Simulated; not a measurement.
Species: Re. Configuration: [Xe] 4f14 5d5 6s2. All-electron calculation, scalar-relativistic Kohn-Sham, r2SCAN, spin-polarised, spherical densities, finite nucleus; open shells are filled with parallel spins first (spin-orbit coupling, left out, can overturn this in heavy ions); meta-GGA in the generalised Kohn-Sham scheme; Fermi nuclear charge, rms radius 5.3698 fm. Program: a radial shooting solver on a logarithmic mesh with Libxc functionals.

Normalised radial functions P(r) = r R(r), r in bohr:

```
   r/bohr * 5d up, o 6s down, + 5d down (the largest magnitude, 0.766, reaches the edge; | marks zero, & curves that meet)
 0.001266                             &o
 0.002029                             &o
 0.003279                             &o
 0.005299                             & o
 0.008496                             & o
  0.01373                             &o
  0.02219                             o&
  0.03557                           o | &
  0.05749                          o  |   +*
   0.0929                             |o     +*
   0.1489                             |   o +*
   0.2407                         & o |
    0.389                 &      o    |
   0.6236                             *+    o
    1.008                             |      o             +*
    1.629                   o         |                        + *
    2.611        o                    |                &
     4.22             o               |    *  +
    6.819                        o    |*+
    10.93                             &
```

5d up: eigenvalue -6.898 eV, 2 radial nodes at r = 0.208, 0.617 bohr, <r> = 1.88 bohr, 90 % of the charge inside 2.97 bohr. 6s down: eigenvalue -4.912 eV, 5 radial nodes at r = 0.0214, 0.0854, 0.221, 0.506, 1.24 bohr, <r> = 3.38 bohr, 90 % of the charge inside 5.08 bohr. 5d down (empty): eigenvalue -2.792 eV, 2 radial nodes at r = 0.207, 0.616 bohr, <r> = 2.10 bohr, 90 % of the charge inside 3.55 bohr.

The calculation behind this needed 0.4 s on one thread (processor not recorded).
